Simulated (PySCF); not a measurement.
[Pm(NCS)2]+ at several levels of theory

Computed with PySCF 2.14.0 (density fitting, no spin-orbit coupling) at the geometry relaxed with PBE0:

```xyz
7
[Pm(NCS)2]+ (singlet in the valence; each metal's 4f electrons, 4 of them, lie in its core potential, out of spins and levels)
Pm    0.0000    0.0000   -1.2815
N     1.7367    0.0000   -0.0406
C     2.6434    0.0000    0.7764
S     3.8081    0.0000    1.8071
N    -1.7367    0.0000   -0.0406
C    -2.6434    0.0000    0.7764
S    -3.8081    0.0000    1.8071
```

```tsv
level	basis	state	HOMO (eV)	gap (eV)	charge on Pm1 (e)	population of f-type functions on Pm1 (polarisation alone where 4f lies in the core)	dipole about the centre of mass (D)	largest force component (eV/Å)
PBE0	Pm lcecp-1-SVP with ECP50, N def2-SVP, C def2-SVP, S def2-SVP	singlet	-10.93	3.98	1.46	0.07	7.37	0.02
BLYP	the same	singlet	-9.64	2.09	1.26	0.06	6.35	0.73
PBE	the same	singlet	-9.89	2.33	1.29	0.06	6.47	0.71
```

In the lcecp rows the 4f levels are missing from HOMO and gap, and the state counts the valence alone.

Charges are Mulliken's, which hang on the basis. The relaxation used the grid (50, 194), these runs (75, 302) or, all-electron (x2c bases, spin-free X2C Hamiltonian), (99, 590).

(1) What does PBE0 with Pm lcecp-1-TZVP with ECP50, N def2-TZVP, C def2-TZVP, S def2-TZVP give here?

An lcecp potential fixes the number of 4f electrons, so in runs with it no electron can move into or out of that shell.

Results:

(1) state singlet, HOMO (eV) -10.90, gap (eV) 3.98, charge on Pm1 (e) 1.73, population of f-type functions on Pm1 (polarisation alone where 4f lies in the core) 0.07, dipole about the centre of mass (D) 7.37, largest force component (eV/Å) 0.42. Time: 25 s on 2 threads of Arm Neoverse V1, with other jobs on the host, from free ions and atoms.
